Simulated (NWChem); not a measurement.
C$_{2}$H$_{6}$AlNO; SMILES of its parts CC#N.[OH][AlH2]

```xyz
11

Al    -0.4892    -1.5516    -0.2507
H     -1.1358    -1.5637    -1.7115
H     -1.4175    -1.7101     1.0496
O      1.1234    -2.1784    -0.1720
H      1.4808    -2.5276     0.6454
C      0.2667     3.0481    -0.1276
C      0.0304     1.6211    -0.1311
N     -0.1571     0.4851    -0.1376
H      1.3485     3.2440    -0.1454
H     -0.1671     3.4968     0.7776
H     -0.1966     3.5033    -1.0148
```
Atoms are numbered in this order, from 1.

Level: PBE0/def2-SVP (NWChem), optimised geometry, unscaled harmonic frequencies. 

Question: List the harmonic frequencies with IR intensities, and the thermochemistry.

Answer: 
```tsv
frequency (cm⁻¹)	IR intensity (km/mol)
26	0.3
60	1.8
90	2.2
202	15.1
248	61.7
298	56.5
392	5.8
424	5.9
490	103.5
545	33.6
667	221.2
718	491.7
758	65.9
835	222.3
988	3.6
1033	7.9
1034	8.0
1380	3.9
1429	16.7
1430	16.6
1863	295.8
1900	177.5
2462	54.4
3076	1.6
3186	5.5
3187	5.4
3981	59.1
```

```
Quantity                                                                           Result
-----------------------------------------------------------------------  ----------------
zero-point energy                                                           46.7 kcal/mol
thermal correction to the enthalpy at 298.15 K (with zero-point energy)     52.5 kcal/mol
heat capacity Cv                                                         26.9 cal/(mol K)
entropy at 298.15 K and 1 atm (symmetry number 1)                        90.2 cal/(mol K)
dipole moment                                                                      8.19 D
```

Rigid rotor and harmonic oscillator; modes under 100 cm⁻¹ make the entropy uncertain.
